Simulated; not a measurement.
Results of a calculation; reference values are marked as such.
Ni IV, configuration [Ar] 3d7.

Code: a radial shooting solver on a logarithmic mesh with Libxc functionals. Model: scalar-relativistic Kohn-Sham, Wu-Cohen GGA, spin-unpolarised, spherical densities, finite nucleus; Fermi nuclear charge, rms radius 3.7757 fm.

Energy parts (hartree):
total: -1517.74135
kinetic: 1538.88513
electron-nucleus: -3607.29074
Hartree: 612.40232
exchange-correlation: -61.73806

Orbitals (lengths in bohr, moments of r in powers of bohr; r(90%) holds 90 % of the orbital's charge):
orbital  occ.  eigenvalue (hartree)  r(90%)
1s          2             -303.1870  0.0967
2s          2             -37.54838   0.380
2p          6             -32.52585   0.352
3s          2              -5.52521    1.10
3p          6              -4.06522    1.18
3d          7              -1.72998    1.51
4s          0              -1.22115    3.10
4p          0              -0.92659    3.60

The highest occupied level is 3d at -47.075 eV. For comparison, the ionisation energy in NIST's Atomic Spectra Database is 54.9 eV (semi-empirical). In exact Kohn-Sham theory the highest level is minus the ionisation energy, but local and semilocal functionals leave it too shallow, through self-interaction and a potential that decays too fast; potentials with the right tail come closer. The electron density at the nucleus is 1.976e+04 e/bohr^3 (large components only).

Beside tabulated values, note that spin-unpolarised runs miss the spin-polarisation part of the exchange energy of open shells.

The run behind this took 0.11 s (wall time) on one thread of Arm Neoverse N1. The host was shared with other jobs.
